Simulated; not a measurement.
## Which is lower?

Two isomers of CH$_{2}$AlClF (charge -1), closed shell, relaxed at PBE0-D4/def2-TZVPD (vibrations not checked).

A:

```
atom    x (Å)    y (Å)    z (Å)
  C1  -0.1812   1.0839   0.0157
 Al2   0.2142  -0.6841   0.0690
  F3   1.4406  -1.4640   0.9253
 Cl4  -0.8429  -2.2615  -0.9996
  H5   0.3721   1.8430   0.5665
  H6  -1.0028   1.4828  -0.5769
```

B:

```xyz
6
angstrom
F 2.1097 -0.4935 0.3612
C 0.8273 -0.5688 -0.2164
Al -0.5849 0.5045 0.2504
Cl -2.5109 0.2382 -0.7616
H 0.8357 -1.3602 -0.9677
H -0.6770 1.6798 1.3341
```

Basis: def2-TZVPPD; cores frozen in the correlated methods. B3LYP uses VWN-RPA correlation.

**Question.** Which structure is lower at CCSD(T), and by how much? (Judge from chemistry; the value comes from the calculation.)

**Answer.** Computed: A, by 70.62 kcal/mol (electronic energy, against the other). By their contacts, A is CH₂AlClF ([CH2][Al]([F])[Cl]), total charge -1 and B is CH₂AlClF ([F][CH][AlH][Cl]), total charge -1.

All methods give the same order:

```csv
method,E(B) − E(A) (kcal/mol)
PBE-D4,65.42
r2SCAN-D4,69.52
PBE0-D4,68.09
B3LYP-D4,68.55
wB97M-V,69.79
HF,71.73
MP2,75.01
CCSD,71.36
CCSD(T),70.62
```

No T1 diagnostic of these runs exceeds 0.015. The restricted Hartree–Fock reference is unstable towards an unrestricted one at one or more of these structures.

Labels in which every atom is bracketed show which atoms are joined, not bond orders.

Timing: 12 timed runs behind this (inputs of 6 atoms) took 3 to 90 s of wall time each (median 5.5 s), on 2 threads of Arm Neoverse V2 or Intel Xeon Platinum 8375C. Of these: PBE-D4/def2-TZVPPD (2 runs), 3 to 3.2 s each; CCSD(T)/def2-TZVPPD (2 runs), 63 to 90 s each. The times give a sense of scale, and aren't a controlled comparison. The hosts were shared, so the times are rough. The program was a development build.
